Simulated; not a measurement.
`FC([SiH3])[SiH2]S` and `F[SiH2]C(F)[SiH3]` differ in one atom or group.

PBE0-D4/def2-TZVP geometries, multiplicity 1. Each molecule was computed in one conformer, which needn't be the lowest.

```csv
property,`FC([SiH3])[SiH2]S`
size of the dipole moment (B3LYP/def2-TZVPP) / D,1.17
HOMO energy (PBE/def2-TZVPP) / eV,-6.28
HOMO energy (B3LYP/def2-TZVPP) / eV,-7.27
size of the dipole moment (PBE/def2-TZVPP) / D,1.01
size of the dipole moment (ωB97M-V/def2-TZVPP) / D,1.17
LUMO energy (PBE/def2-TZVPP) / eV,-1.21
```

What does the change do to each property? (An estimate is asked.)

The program gave:
```csv
property,`F[SiH2]C(F)[SiH3]`,shift
size of the dipole moment (B3LYP/def2-TZVPP) / D,0.43,-0.74
HOMO energy (PBE/def2-TZVPP) / eV,-7.10,-0.82
HOMO energy (B3LYP/def2-TZVPP) / eV,-8.31,-1.04
size of the dipole moment (PBE/def2-TZVPP) / D,0.42,-0.59
size of the dipole moment (ωB97M-V/def2-TZVPP) / D,0.44,-0.73
LUMO energy (PBE/def2-TZVPP) / eV,-1.48,-0.27
```

With PBE0 the HOMO falls by 1.02 eV and the LUMO falls by 0.21 eV, so the gap widens by about 0.81 eV. PBE moves the HOMO by -0.82 eV and ωB97M-V by -1.07 eV. Dipoles are sizes alone; their direction can turn.

B3LYP here is the variant with VWN-RPA as its local correlation; programs differ in this.

Positive LUMOs are unbound, so they and the gaps depend on the basis.

Wall-clock times of runs on species here (11 to 12 atoms): PBE0-D4/def2-TZVPP single point (2 runs), 2.4 to 3.3 s each; wB97M-V/def2-TZVPP single point (2 runs), 8.5 to 14 s each; PBE0-D4/def2-TZVP relaxation (2 runs), 23 to 26 s each. They ran on 4 threads of Arm Neoverse V1 or Intel Xeon 6975P-C. The hosts were shared, so the times are rough. The program was a development build.
